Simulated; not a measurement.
The numbers below are computed, except where a source is named.
Valence configurations of Cm2+ (all share [Rn]). Code: a radial shooting solver on a logarithmic mesh with Libxc functionals. Model: Dirac Kohn-Sham, PBE, spin-unpolarised, spherical densities, finite nucleus; open shells fill j = l - 1/2 first; Fermi nuclear charge, rms radius 5.8153 fm. Energies are relative to 5f8; eigenvalues in eV.

| valence | E (eV) | e(5f5/2) | e(5f7/2) | e(6d3/2) | e(7p1/2) | e(7s1/2) |
|---|---|---|---|---|---|---|
| 5f8 | 0.000 | -17.153 | -15.848 | - | - | - |
| 5f7.5 6d0.5 | 1.416 | -18.920 | -17.572 | -14.200 | - | - |
| 5f7 7s1 | 2.649 | -22.531 | -21.130 | - | - | -16.612 |
| 5f7.5 7p0.5 | 2.924 | -20.250 | -18.896 | - | -11.966 | - |
| 5f7 6d1 | 3.385 | -20.756 | -19.364 | -14.851 | - | - |
| 5f7 6d0.5 7p0.5 | 5.084 | -22.114 | -20.716 | -15.814 | -12.236 | - |
| 5f7 7p1 | 6.961 | -23.492 | -22.088 | - | -12.850 | - |
| 5f6 6d2 | 9.112 | -24.593 | - | -16.138 | - | - |
| 5f6 7p2 | 18.667 | -30.291 | - | - | -14.526 | - |
| 5f5 6d2 7p1 | 24.223 | -31.619 | - | -19.455 | -13.783 | - |

NIST lists [Rn] 5f8 as the ground configuration; this level of theory agrees among the configurations tried. The energies are those of spherical spin-averaged densities, not of single terms.

Time and hardware: 10 timed runs behind this took 0.18 to 0.21 s of wall time each (median 0.2 s), on one thread (processor not recorded).
